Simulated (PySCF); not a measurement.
A PySCF script (with the pyscf-properties extension) for the NMR shieldings of SMILES C[Se][C@H](F)CCF, C$_{4}$H$_{8}$F$_{2}$Se, on a GFN2-xTB geometry:

```python
import basis_set_exchange as bse
import numpy as np
from pyscf import gto, dft
from pyscf.prop import nmr

atoms = """
C     2.745722    0.274600   -0.586008
Se    1.068310   -0.433993   -1.282391
C     0.066238   -0.279744    0.425383
F     0.667884   -1.115847    1.327186
C    -1.400608   -0.647373    0.279830
C    -2.150743    0.380867   -0.551223
F    -2.125126    1.603460    0.073744
H     3.040053   -0.314671    0.278695
H     2.611116    1.320576   -0.318105
H     3.488179    0.180788   -1.373884
H     0.198767    0.741191    0.805441
H    -1.491500   -1.627818   -0.192349
H    -1.836055   -0.699587    1.281403
H    -3.203520    0.106962   -0.667427
H    -1.683131    0.518578   -1.533518
"""
names = dict.fromkeys(["C", "Se", "F", "H"], "pcSseg-1")
basis = {el: gto.basis.parse(bse.get_basis(n, elements=[el], fmt="nwchem")) for el, n in names.items()}
mol = gto.M(atom=atoms, basis=basis, charge=0, verbose=0)
mf = dft.RKS(mol, xc="PBE0")
mf.grids.level = 2
mf.grids.alignment = dft.numint.BLKSIZE   # the property module wants whole blocks of grid points
mf.conv_tol = 1e-9
mf.kernel()

calc = nmr.RKS(mf)   # GIAO
C = mf.mo_coeff
Co = C[:, mf.mo_occ > 0]
resp = mf.gen_response(singlet=True, hermi=2)
def vind(x):   # induced exchange potential for any number of trial vectors
    d = np.einsum("pi,xij,qj->xpq", C, 2 * x.reshape(-1, C.shape[1], Co.shape[1]), Co, optimize=True)
    return np.einsum("xpq,pi,qj->xij", resp(d - d.transpose(0, 2, 1)), C, Co, optimize=True).ravel()
mo1, _ = nmr.rhf.solve_mo1(calc, with_cphf=vind)
sigma = calc.kernel(mo1)
for i, s in enumerate(sigma):   # ppm
    w = np.linalg.eigvalsh((s + s.T) / 2)
    print("%2d %-2s iso %8.1f  s11 %8.1f  s22 %8.1f  s33 %8.1f" % (i, mol.atom_pure_symbol(i), w.mean(), *w))
```

Q: Give the expected output.

A: 
```
 0 C  iso    173.5  s11    155.3  s22    174.3  s33    190.9
 1 Se iso   1523.8  s11   1050.1  s22   1417.6  s33   2103.8
 2 C  iso     78.2  s11     28.8  s22     79.8  s33    126.0
 3 F  iso    360.9  s11    316.5  s22    347.1  s33    419.2
 4 C  iso    145.8  s11    134.2  s22    144.3  s33    158.8
 5 C  iso    103.4  s11     68.4  s22     84.3  s33    157.6
 6 F  iso    424.9  s11    377.6  s22    431.6  s33    465.5
 7 H  iso     28.9  s11     22.3  s22     27.6  s33     36.9
 8 H  iso     29.3  s11     23.0  s22     27.0  s33     37.9
 9 H  iso     29.9  s11     24.1  s22     26.4  s33     39.0
10 H  iso     25.4  s11     22.1  s22     25.0  s33     29.0
11 H  iso     29.9  s11     25.3  s22     29.7  s33     34.6
12 H  iso     28.9  s11     25.0  s22     27.2  s33     34.6
13 H  iso     26.9  s11     22.2  s22     26.9  s33     31.5
14 H  iso     26.8  s11     22.6  s22     28.7  s33     29.1
```

These numbers come from an equivalent density-fitted implementation of the same equations, which agrees with the script to about 0.01 ppm for H and up to a few tenths of a ppm for heavy atoms, so last digits may differ.

Relativistic effects, spin–orbit coupling among them, are left out; they matter for Se and for the light atoms bonded to it.

Size and cost of the density-fitted run: 183 basis functions, 25 s wall time on 1 thread of an Intel Xeon 6975P-C, shared host; peak memory 0.88 GiB.
